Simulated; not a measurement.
The gradient vanishes at this geometry of [H6NSi2]− (point group C1, very close to Cs).

```xyz
9

Si     1.1069    -0.2736     1.0619
N     -0.4253    -0.2381     0.4265
Si    -1.2018     0.2207    -0.9668
H      2.1758    -1.0698     0.3067
H      1.8189     1.0654     1.2790
H      1.1533    -0.8970     2.4497
H     -1.9530    -0.9007    -1.6804
H     -0.3750     0.8301    -2.1041
H     -2.3000     1.2629    -0.7725
```
Charge -1, spin multiplicity 1.

### Question
A frequency calculation with PBE/def2-TZVPD, restricted follows. What does it show?

### Answer
First-order saddle, 87i cm⁻¹. Modes (cm⁻¹): 87i, 24, 94, 626, 668, 685, 694, 701, 910, 914, 919, 923 (the lowest ones). The lowest imaginary mode moves mainly H9, H7, H8, H4, H5. Stepping along it and relaxing lowers the energy by 0.49 kcal/mol: the bonds are kept (that point against this one: another conformation, H–Si–N–Si torsions 59/60/62/63/178/179° against 1/59/63/120/122/178°), and the point group is then Cs, very close to C2v (minimum).
